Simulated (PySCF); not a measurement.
A GIAO shielding run with PySCF 2.14.0 with density-fitted response routines (density fitting, non-relativistic, gas phase) on SMILES [Si@H]([C@@H](OC)CC#N)(N)O[SiH3], C₄H₁₂N₂O₂Si₂:

```
$ OMP_NUM_THREADS=1 python probes_run.py task.json out

{"job": {"kind": "nmr", "xc": "PBE0", "basis": "pcSseg-1"}, "charge": 0, "multiplicity": 1}
C     -2.715588    -0.522260    -1.193147
O     -1.376387    -0.934290    -1.059513
C     -0.605355    -0.189087    -0.133971
C     -0.930452    -0.542183     1.333166
C     -2.106511     0.126617     1.814835
N     -3.036480     0.685689     2.180226
Si     1.205991    -0.614013    -0.567061
N      1.460881     0.065425    -2.122387
O      2.207185     0.095189     0.491685
Si     2.954919     1.324782     1.242977
H     -3.137896    -1.105576    -2.010244
H     -3.292163    -0.705806    -0.280622
H     -2.776654     0.545608    -1.435758
H     -0.799463     0.884868    -0.280729
H     -1.064983    -1.623737     1.418279
H     -0.086231    -0.243129     1.959701
H      1.465671    -2.037413    -0.354502
H      0.774669    -0.125657    -2.834243
H      2.388394     0.044763    -2.515290
H      4.066271     0.678658     1.936234
H      3.401086     2.287420     0.239375
H      1.992686     1.923519     2.170141
```

Hardware: 1 thread of an Arm Neoverse N1, shared host. The job also computes population analyses, field gradients.

**Question.** How large is the calculation?

**Answer.** 94 electrons, 244 basis functions and 1304 auxiliary functions.

**Question.** How long does it take, and how much memory does it need?

**Answer.** 2.1 min of wall time, with 16 SCF cycles and 5 response iterations; peak memory 1.1 GiB. Times on a shared host scatter by some tens of per cent.
